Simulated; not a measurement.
## One step, two centres

Hydrogen abstraction, with the central atom changed down its group and all else kept; in the first member these bonds form or tighten: H–O; these break or loosen: C–H.

Gas-phase electronic energies, without zero-point energy, by CCSD(T) at an estimated basis limit (MP2 extrapolated from triple and quadruple zeta, plus CCSD(T) − MP2 in triple zeta); the program, def2-TZVPP and QZVPP, frozen cores, core potentials past krypton, open shells unrestricted and without spin–orbit coupling, on PBE0-D4/def2-TZVP structures. Extrapolation: Hartree–Fock as exp(−7.88 √X), correlation as X^−2.97. All energies, in eV, count from the separated reactants, without counterpoise correction; the start and end structures are the complexes reached by relaxing down from the saddle, and deeper ones may exist. Brackets give SMILES, or, where every atom is bracketed, only which atoms are joined. Steps whose reference was doubtful or whose search ended elsewhere are left out.

| reactants | products | start structure | saddle | end structure | saddle by PBE0-D4/TZ |
| --- | --- | --- | --- | --- | --- |
| C₄H₁₂Si (C[Si](C)(C)C) + CH₃O ([CH3][O]) | C₄H₁₁Si ([CH2][Si]([CH3])([CH3])[CH3]) + CH₄O ([CH3][OH]) | -0.095 | ? | -0.392 | 0.261 |
| C₄H₁₂Sn ([CH3][Sn]([CH3])([CH3])[CH3]) + CH₃O ([CH3][O]) | C₄H₁₁Sn ([CH2][Sn]([CH3])([CH3])[CH3]) + CH₄O ([CH3][OH]) | -0.135 | 0.363 | -0.374 | 0.264 |

Task: What is the height of the saddle for C₄H₁₂Si (C[Si](C)(C)C) + CH₃O ([CH3][O])? (To be estimated.)

Result: By the calculation: 0.376 eV relative to the separated reactants, the higher of the two; above its start structure the barrier is 0.376 − (-0.095) ≈ 0.471 eV.

Task: How do the PBE0-D4 saddles lie against the coupled-cluster estimate?

Result: Both lower, by 0.099 to 0.115 eV.

The T1 diagnostic stays at or below 0.019. ⟨S²⟩ of the unrestricted Hartree–Fock references: 0.76 to 0.79 (a pure state has 0.75). The filled d shells of Sn are correlated in sets not built for that, so values that involve them are less sure.

For scale, one of the runs: CCSD(T)/def2-TZVPP, 446 basis functions, launched by `dft run in.yaml --threads 11 --pin off --events-out ev --progress --plain --max-ram 174080MiB --backend cuda --devices 0, --max-vram 75GiB`. Hardware: 11 CPU threads of an AMD EPYC 7R13 and one NVIDIA H100, shared host. Wall time 120 s; peak host memory 2.1 GiB.
